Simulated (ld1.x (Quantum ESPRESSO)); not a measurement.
## Po (Z = 84): from the effect back to the setting (TM)

Base potential:

```json
{
  "Element": "Po (Z = 84)",
  "Generator": "ld1.x (Quantum ESPRESSO) 7.5",
  "Type": "norm-conserving Troullier–Martins (Kleinman–Bylander form)",
  "Functional": "PBE",
  "Relativity": "scalar-relativistic",
  "Frozen core": "[Xe] 4f14 5d10",
  "Valence charge": "6",
  "Reference configuration": "6s2 6p4",
  "Partial waves": "6s (bound): rc 1.60 bohr; 6p (bound): rc 1.80 bohr",
  "Local potential": "all-electron potential smoothed inside 1.45 bohr (lloc = -1)",
  "Core correction": "none"
}
```

Cutoffs, loose and tight: the cutoffs (Ry, on a coarse ladder) from which the occupation-weighted sum of valence levels, in a spherical-Bessel basis at the reference potential, stays within 10 and 1 mRy of its value at 400 Ry. They do not see the model core or the augmentation charge, which bear on the density cutoff. Test errors are all-electron minus pseudo excitation energies from the reference, over the configurations 6s2 6p3; 6s2 6p2; 6s2 6p1; 6s0 6p6; 6s2 6p3.5; 6s1 6p4; 6s1 6p5; variants that change the core or the reference have their own tests.

Only the s radius is moved:

```json
{"s radius (bohr)": "1.14", "cutoff, loose": "over 300 Ry", "cutoff, tight": "over 300 Ry", "bound ghosts": "s, p, d", "largest test error (meV)": "+226", "median size of the test errors": "35.9 meV"}
{"s radius (bohr)": "1.34", "cutoff, loose": "120 Ry", "cutoff, tight": "200 Ry", "bound ghosts": "s, p, d", "largest test error (meV)": "+209", "median size of the test errors": "18.5 meV"}
{"s radius (bohr)": "1.84", "cutoff, loose": "35 Ry", "cutoff, tight": "70 Ry", "bound ghosts": "s, p, d", "largest test error (meV)": "+93", "median size of the test errors": "16.0 meV"}
{"s radius (bohr)": "2.42", "cutoff, loose": "35 Ry", "cutoff, tight": "70 Ry", "bound ghosts": "s, p, d", "largest test error (meV)": "-63", "median size of the test errors": "11.0 meV"}
```

**Question.** One more run gave cutoff, loose: 35 Ry; cutoff, tight: 70 Ry; bound ghosts: s, p, d; largest test error (meV): +80; median size of the test errors: 13.1 meV. Which value of the s radius was used?

**Answer.** 2.04 bohr. The median size of the test errors moves one way along this sweep, from 35.9 meV at 1.14 to 11.0 meV at 2.42 bohr, which places the run between 1.84 and 2.42 bohr.

Run times: 6 timed runs behind this took 1.9 to 2.2 s of wall time each (median 2 s), on one thread (processor not recorded).
